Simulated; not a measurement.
Results of a calculation; reference values are marked as such.
Pa3+, configuration [Rn] 5f2. Level of theory: Dirac Kohn-Sham, BP86, spin-unpolarised, spherical densities, finite nucleus; open shells fill j = l - 1/2 first; Fermi nuclear charge, rms radius 5.6995 fm (a radial shooting solver on a logarithmic mesh with Libxc functionals).

Spin-orbit splittings of the eigenvalues, e(l+1/2) - e(l-1/2), with zeta = 2 splitting/(2l+1) and mean radii in bohr:

| shell | occ. | splitting (eV) | zeta (eV) | <r> j=l-1/2 | <r> j=l+1/2 |
|---|---|---|---|---|---|
| 2p | 6 | ? | ? | 0.04660 | 0.05669 |
| 3p | 6 | 832.9 | 555.3 | 0.1406 | 0.1588 |
| 3d | 10 | 170.0 | 68.00 | 0.1370 | 0.1424 |
| 4p | 6 | 215.9 | 143.9 | 0.3242 | 0.3605 |
| 4d | 10 | 39.83 | 15.93 | 0.3579 | 0.3688 |
| 4f | 14 | 10.27 | 2.934 | 0.3597 | 0.3651 |
| 5p | 6 | 50.23 | 33.49 | 0.7117 | 0.7909 |
| 5d | 10 | 7.404 | 2.962 | 0.8917 | 0.9202 |
| 5f | 2 | 0.7500 | 0.2143 | 1.476 | 1.510 |
| 6p | 6 | 8.429 | 5.619 | 1.676 | 1.886 |

Estimate the 2p splitting.

Answer. 3626 eV (zeta = 2417 eV).

The run behind this needed 0.25 s of wall time on one thread (processor not recorded).
